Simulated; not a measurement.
All-electron atom: Hs II in [Rn] 5f13.5 6d5.5 7s2 (fractional occupations, a model configuration). Method: scalar-relativistic Kohn-Sham, SCAN, spin-polarised, spherical densities, finite nucleus; open shells are filled with parallel spins first (spin-orbit coupling, left out, can overturn this in heavy ions); meta-GGA in the generalised Kohn-Sham scheme; Fermi nuclear charge, rms radius 5.97 fm (estimated from 0.836 A^(1/3) + 0.57 fm); computed with a radial shooting solver on a logarithmic mesh with Libxc functionals.

Radial electron density D(r) = 4 pi r^2 rho(r):

| r (bohr) | D(r) (e/bohr) | spin D(r) |
|---|---|---|
| 0.0004656 | 23.22 | -0.0000767 |
| 0.000542 | 27.76 | -0.0000912 |
| 0.000636 | 33.35 | -0.000109 |
| 0.0007404 | 39.52 | -0.000128 |
| 0.0008689 | 47.00 | -0.000151 |
| 0.001012 | 55.12 | -0.000174 |
| 0.001187 | 64.77 | -0.000202 |
| 0.001382 | 74.98 | -0.000230 |
| 0.001622 | 86.73 | -0.000260 |
| 0.001888 | 98.71 | -0.000289 |
| 0.002198 | 111.2 | -0.000316 |
| 0.002579 | 124.5 | -0.000340 |
| 0.003003 | 136.7 | -0.000357 |
| 0.003524 | 148.3 | -0.000365 |
| 0.004102 | 157.4 | -0.000362 |
| 0.004814 | 164.1 | -0.000344 |
| 0.005604 | 167.0 | -0.000315 |
| 0.006576 | 166.1 | -0.000273 |
| 0.007656 | 161.6 | -0.000223 |
| 0.008913 | 154.8 | -0.000160 |
| 0.01046 | 147.1 | -0.0000587 |
| 0.01218 | 142.1 | 0.000132 |
| 0.01429 | 142.5 | 0.000605 |
| 0.01663 | 150.6 | 0.00164 |
| 0.01952 | 167.6 | 0.00398 |
| 0.02273 | 189.0 | 0.00845 |
| 0.02667 | 210.6 | 0.0171 |
| 0.03105 | 222.6 | 0.0310 |
| 0.03614 | 221.2 | 0.0522 |
| 0.04241 | 205.9 | 0.0830 |
| 0.04938 | 187.1 | 0.118 |
| 0.05794 | 176.7 | 0.154 |
| 0.06746 | 184.5 | 0.176 |
| 0.07916 | 206.1 | 0.174 |
| 0.09216 | 221.2 | 0.148 |
| 0.1081 | 212.9 | 0.120 |
| 0.1259 | 183.3 | 0.139 |
| 0.1466 | 154.9 | 0.239 |
| 0.172 | 149.3 | 0.398 |
| 0.2002 | 163.6 | 0.492 |
| 0.235 | 169.8 | 0.396 |
| 0.2735 | 147.0 | 0.148 |
| 0.321 | 104.5 | -0.0108 |
| 0.3737 | 74.51 | 0.189 |
| 0.4386 | 65.91 | 0.725 |
| 0.5105 | 67.84 | 1.16 |
| 0.5944 | 64.46 | 1.13 |
| 0.6975 | 52.13 | 0.760 |
| 0.812 | 38.85 | 0.639 |
| 0.9529 | 28.19 | 1.11 |
| 1.109 | 21.02 | 1.98 |
| 1.302 | 15.15 | 2.83 |
| 1.515 | 10.69 | 3.15 |
| 1.778 | 7.168 | 2.87 |
| 2.07 | 4.829 | 2.22 |
| 2.41 | 3.170 | 1.47 |
| 2.828 | 1.885 | 0.799 |
| 3.293 | 1.015 | 0.365 |
| 3.864 | 0.4365 | 0.122 |
| 4.498 | 0.1567 | 0.0311 |
| 5.279 | 0.04082 | 0.00453 |
| 6.146 | 0.008510 | 0.000242 |
| 7.212 | 0.001158 | -0.0000706 |
| 8.396 | 0.0001204 | -0.0000181 |

D(r) has 5 maxima, at r = 0.00583, 0.0331, 0.0952, 0.226, 0.523 bohr, and minima at 0.0131, 0.0584, 0.164, 0.439 bohr, inside which lie 1.78, 10.54, 30.35, 63.00 electrons.

Timing: the calculation behind this took 0.64 s on one thread (processor not recorded).
